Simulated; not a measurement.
Saddle point of CH3BBrF, closed shell (CH₃BBrF ([CH3][B]([F])[Br]) → CH₂BF ([CH2][B][F]) + HBr; bonds formed: Br2–H4; bonds broken: B1–Br2, C3–H4), PBE0-D4/def2-TZVP structure:

```xyz
7
angstrom
B -0.5658 0.6030 0.1270
Br 1.7970 1.0564 -1.0213
C -0.4600 -0.7976 0.1566
H 1.1398 0.0734 -0.0224
F -0.8858 1.7961 0.4641
H -0.0444 -1.3910 -0.6452
H -0.9810 -1.3403 0.9412
```

Energies are electronic, without zero-point energy. Barriers and step energies count from the start structure reached by relaxing down the imaginary mode; all methods use the PBE0-D4 structures, on which another method's saddle can fall below an end. Program: an electronic-structure code. Basis: def2-TZVPP, with def2-QZVPP for the basis limit. Cores are frozen in the correlated methods. Filled d shells of the heavier atoms are correlated. The def2 sets are not built for correlating such inner shells, so the correlated values are less sure here. B3LYP uses VWN-RPA correlation. Extrapolation: Hartree–Fock as exp(−7.88 √X), correlation as X^−2.97.

```json
{"method": "SPW92", "barrier (eV)": "3.097", "step energy (eV)": "3.116"}
{"method": "PBE-D4", "barrier (eV)": "3.134", "step energy (eV)": "3.004"}
{"method": "BLYP-D4", "barrier (eV)": "3.083", "step energy (eV)": "2.847"}
{"method": "r2SCAN-D4", "barrier (eV)": "3.305", "step energy (eV)": "3.139"}
{"method": "B97M-V", "barrier (eV)": "?", "step energy (eV)": "3.103"}
{"method": "PBE0-D4", "barrier (eV)": "?", "step energy (eV)": "3.178"}
{"method": "B3LYP-D4", "barrier (eV)": "3.304", "step energy (eV)": "3.014"}
{"method": "r2SCAN0-D4", "barrier (eV)": "3.474", "step energy (eV)": "3.251"}
{"method": "BHLYP-D4", "barrier (eV)": "3.589", "step energy (eV)": "3.215"}
{"method": "CAM-B3LYP-D4", "barrier (eV)": "3.461", "step energy (eV)": "3.123"}
{"method": "wB97X-V", "barrier (eV)": "3.574", "step energy (eV)": "3.253"}
{"method": "wB97M-V", "barrier (eV)": "3.442", "step energy (eV)": "3.153"}
{"method": "B2PLYP", "barrier (eV)": "3.426", "step energy (eV)": "3.105"}
{"method": "PBE-QIDH", "barrier (eV)": "?", "step energy (eV)": "3.316"}
{"method": "RPA on PBE", "barrier (eV)": "3.481", "step energy (eV)": "3.170"}
{"method": "HF", "barrier (eV)": "3.922", "step energy (eV)": "3.291"}
{"method": "MP2", "barrier (eV)": "3.519", "step energy (eV)": "3.244"}
{"method": "CCSD", "barrier (eV)": "3.608", "step energy (eV)": "3.227"}
{"method": "CCSD(T)", "barrier (eV)": "3.512", "step energy (eV)": "3.199"}
```

Problem. Fill in the withheld barriers. (To be estimated.)

Solution. By the calculation: PBE-QIDH 3.580; PBE0-D4 3.387; B97M-V 3.398 eV. Each is the energy of the saddle less that of the start structure, by the same method.

For comparison, the barrier by CCSD(T) at an estimated basis limit (MP2 extrapolated from triple and quadruple zeta, plus CCSD(T) − MP2 in triple zeta) is 3.489 eV.

No T1 diagnostic of these runs exceeds 0.012.

Labels in which every atom is bracketed show which atoms are joined, not bond orders.

For scale, one of the runs: CCSD(T)/def2-TZVPP, 183 basis functions, launched by `dft run in.yaml --threads 4 --pin off --events-out ev --progress --plain --max-ram 9574MiB`. The run took 69 s on 4 CPU threads of an Intel Xeon (shared host), with 2 GiB of host memory at its peak.
